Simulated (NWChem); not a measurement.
|  | SMILES | formula | geometry optimised at |
|---|---|---|---|
| A | [SiH3][O][Be][Br] | BeSiH3OBr | PBE-D3(BJ)/def2-SVP |
| B | Cl[B]([GeH3])F | BGeH3ClF | PBE0/def2-SVP |
| C | [NH2][Mg][SiH3] | MgSiNH5 | PBE0/def2-SVP |
| D | N(C)BF | CH5BFN | B3LYP/6-31G* (spherical d) |

Task: Rank by dipole moment, lowest first, as NWChem gives it at SCAN/def2-SVP. Flexible species stand in one conformer each, which need not be the lowest.

Result: B (0.43 D), A (1.28 D), C (1.67 D), D (2.57 D)
